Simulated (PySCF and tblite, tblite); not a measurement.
One step of a conformer study of C7H14Ge, numbered as in [GeH3:1][CH:2]1[CH2:3][CH2:4][CH:5]=[CH:6][CH2:7][CH2:8]1: GFN2-xTB geometry optimisation, gas phase (tblite 0.8.0); conformer with 7-ring puckered (ring torsions -82, 31, 4, 32, -82, 44, 44°).

The 7-ring runs over atoms 2–3–4–5–6–7–8. Of a mirror pair one member is shown.

Input:

```
{"job": {"xc": "GFN2-xTB", "basis": "xTB", "kind": "relax"}, "charge": 0, "multiplicity": 1}
Ge     2.672000    -0.078200     0.334100
C      0.930600    -0.488200    -0.498100
C      0.297900     0.775600    -1.075900
C     -0.471400     1.618300    -0.045700
C     -1.879200     1.120400     0.224700
C     -2.263900    -0.166500     0.334000
C     -1.399700    -1.373200     0.044700
C      0.053900    -1.229100     0.535100
H      3.585700     0.606000    -0.708800
H      3.322300    -1.389400     0.827300
H      2.452600     0.871200     1.541300
H      1.146100    -1.187000    -1.331100
H     -0.405600     0.503200    -1.897200
H      1.083800     1.409200    -1.543100
H      0.084700     1.654800     0.923900
H     -0.539900     2.658500    -0.392900
H     -2.632400     1.887500     0.390700
H     -3.299500    -0.363000     0.587900
H     -1.859100    -2.243300     0.572400
H     -1.423300    -1.598800    -1.033500
H      0.062900    -0.720900     1.525400
H      0.471200    -2.247800     0.683900
```

Launched as:

```sh
OMP_NUM_THREADS=1 python ens_run.py task.json out
```

Output (atoms count from 0 there):

```
step      E/eV     max force
  0    -653.44273    1.335
  1    -653.51158    0.963
  2    -653.56052    0.572
  3    -653.58995    0.293
  4    -653.59956    0.274
  5    -653.60696    0.205
  6    -653.61424    0.244
  7    -653.61906    0.166
  8    -653.62288    0.178
  9    -653.62599    0.121
 10    -653.62924    0.136
 11    -653.63258    0.172
 12    -653.63529    0.142
 13    -653.63687    0.089
 14    -653.63778    0.080
 15    -653.63854    0.076
 16    -653.63944    0.074
 17    -653.64033    0.069
 18    -653.64096    0.050
 19    -653.64132    0.040
 20    -653.64132    0.040
 21    -653.64147    0.037
 22    -653.64180    0.035
 23    -653.64188    0.036
 24    -653.64200    0.036
 25    -653.64214    0.023
 26    -653.64221    0.026
 27    -653.64230    0.026
 28    -653.64236    0.022
 29    -653.64241    0.018
 30    -653.64246    0.019
 31    -653.64251    0.019
 32    -653.64256    0.017
 33    -653.64260    0.015
 34    -653.64264    0.012
 35    -653.64267    0.013
 36    -653.64270    0.010
 37    -653.64272    0.011
 38    -653.64275    0.010
 39    -653.64278    0.013
 40    -653.64280    0.010
 41    -653.64282    0.007
 42    -653.64283    0.006
 43    -653.64284    0.007
 44    -653.64285    0.008
 45    -653.64286    0.008
 46    -653.64287    0.008
 47    -653.64288    0.007
 48    -653.64289    0.009
 49    -653.64291    0.008
 50    -653.64293    0.008
 51    -653.64294    0.006
 52    -653.64295    0.007
 53    -653.64296    0.009
 54    -653.64297    0.007
 55    -653.64298    0.006
 56    -653.64299    0.008
 57    -653.64301    0.008
 58    -653.64302    0.009
 59    -653.64304    0.009
 60    -653.64306    0.009
 61    -653.64308    0.011
 62    -653.64311    0.011
 63    -653.64312    0.009
 64    -653.64314    0.009
 65    -653.64315    0.011
 66    -653.64317    0.010
 67    -653.64318    0.008
 68    -653.64318    0.005
 69    -653.64319    0.004
 70    -653.64319    0.005
 71    -653.64320    0.007
 72    -653.64321    0.007
 73    -653.64322    0.005
 74    -653.64322    0.004
```

Run times (inputs of 22 atoms), on one thread of Arm Neoverse V1: GFN2-xTB geometry optimisation in tblite, 0.56 s. The hosts were shared with other jobs, which can slow a run.
